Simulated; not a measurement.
Fr V, configuration [Hg] 6p3 (the NIST ground configuration). Method: scalar-relativistic Kohn-Sham, Slater X-alpha with alpha = 0.667, spin-polarised, spherical densities, point nucleus; open shells are filled with parallel spins first (spin-orbit coupling, left out, can overturn this in heavy ions); computed with a radial shooting solver on a logarithmic mesh with Libxc functionals.

Normalised radial functions P(r) = r R(r), r in bohr:

r           5p up  6p down
0.001201   0.0054   0.0022
0.001615   0.0087   0.0036
0.002171   0.0140   0.0058
0.002919   0.0225   0.0093
0.003924   0.0358   0.0148
0.005276   0.0564   0.0232
0.007093   0.0874   0.0360
0.009537   0.1319   0.0544
0.01282    0.1919   0.0791
0.01724    0.2638   0.1087
0.02318    0.3331   0.1371
0.03091    0.3670   0.1510
0.04156    0.3174   0.1302
0.05588    0.1340   0.0542
0.07512   -0.1722  -0.0721
0.101     -0.4579  -0.1888
0.1358    -0.4598  -0.1863
0.1826    -0.0210  -0.0013
0.2455     0.5779   0.2422
0.33       0.6839   0.2632
0.4437    -0.0106  -0.0535
0.5965    -0.9502  -0.4083
0.802     -1.3001  -0.3546
1.07      -0.9468   0.1413
1.438     -0.4080   0.6849
1.934     -0.1014   0.8336
2.6       -0.0129   0.5792
3.495     -0.0007   0.2407
4.699     0.0000   0.0548
6.318     0.0000   0.0058

5p up: eigenvalue -182.25 eV, 3 radial nodes at r = 0.0642, 0.184, 0.442 bohr, <r> = 0.847 bohr, 90 % of the charge inside 1.21 bohr. 6p down (empty): eigenvalue -44.215 eV, 4 radial nodes at r = 0.0641, 0.183, 0.427, 0.998 bohr, <r> = 2.01 bohr, 90 % of the charge inside 2.87 bohr.

Timing: the run behind this took 0.42 s (wall time) on one thread (processor not recorded).
